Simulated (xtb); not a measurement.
CH4N, charge -1, singlet, geometry from GFN2-xTB (a state made from the parent by changing its charge). Base run: GFN2-xTB (xtb).

Input for xtb:
```
$ xtb mol.xyz --gfn 2 --chrg -1 --json

# file mol.xyz
6

C     -0.55009148     0.13763145     0.11693591
N      0.70591414    -0.29093378    -0.23103345
H     -0.83922377     0.17135556     1.26181893
H     -1.30757821    -0.53288115    -0.33122954
H     -0.89147856     1.21833411    -0.21627359
H      1.39743039     0.35393926     0.20130295
```

The base run was repeated with changes; each row names its change, and settings that it needs were set with it.

```json
[
 {"change": "base", "ΔE vs base (kcal/mol)": "0.000", "HOMO-LUMO gap (eV)": "8.34", "G_solv (kcal/mol)": "-", "SCF cycles": "9"},
 {"change": "alpb = acetone", "ΔE vs base (kcal/mol)": "-60.19", "HOMO-LUMO gap (eV)": "8.40", "G_solv (kcal/mol)": "-60.26", "SCF cycles": "9"},
 {"change": "gbsa = water", "ΔE vs base (kcal/mol)": "-70.7", "HOMO-LUMO gap (eV)": "8.57", "G_solv (kcal/mol)": "-71.10", "SCF cycles": "9"},
 {"change": "etemp = 3000", "ΔE vs base (kcal/mol)": "0.000", "HOMO-LUMO gap (eV)": "8.34", "G_solv (kcal/mol)": "-", "SCF cycles": "9"},
 {"change": "etemp = 1000", "ΔE vs base (kcal/mol)": "0.000", "HOMO-LUMO gap (eV)": "8.34", "G_solv (kcal/mol)": "-", "SCF cycles": "9"},
 {"change": "alpb = ether", "ΔE vs base (kcal/mol)": "-55.78", "HOMO-LUMO gap (eV)": "8.40", "G_solv (kcal/mol)": "-55.89", "SCF cycles": "9"}
]
```

ALPB and GBSA are two models with their own fitted parameters for each solvent, which aren't always the measured dielectric constant.
